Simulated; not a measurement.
The platinum ion Pt60+, configuration [Ar] (the NIST ground configuration).

Method: Dirac Kohn-Sham, BLYP, spin-unpolarised, spherical densities, finite nucleus; Fermi nuclear charge, rms radius 5.427 fm; computed with a radial shooting solver on a logarithmic mesh with Libxc functionals.

Energy parts (Ry):
part                       energy
total                 -29194.0660
kinetic                34323.5793
electron-nucleus      -66327.0592
Hartree                 3195.1944
exchange-correlation    -385.7806

Orbitals (lengths in bohr, moments of r in powers of bohr; <r^-3> diverges for s and p1/2; r(90%) holds 90 % of the orbital's charge):
orbital,occ.,eigenvalue (Ry),<r^2>,<1/r>,<r^-3>,r(90%),small-component weight
1s1/2,2,-6091.475,0.0004062,93.90,-,0.0313,8.75e-02
2s1/2,2,-1339.137,0.006033,23.24,-,0.111,2.03e-02
2p1/2,2,-1300.661,0.004270,23.15,-,0.0974,2.03e-02
2p3/2,4,-1171.519,0.005407,19.02,19980,0.108,1.82e-02
3s1/2,2,-523.1924,0.03492,9.184,-,0.255,7.77e-03
3p1/2,2,-508.5227,0.03128,9.103,-,0.245,7.69e-03
3p3/2,4,-475.0627,0.03605,7.989,5501,0.262,7.13e-03

The highest occupied level is 3p3/2 at -6463.6 eV. The density falls to 0.001 e/bohr^3 at r = 0.55 bohr.

Cost: the run behind this took 0.05 s of wall time on one thread (processor not recorded).
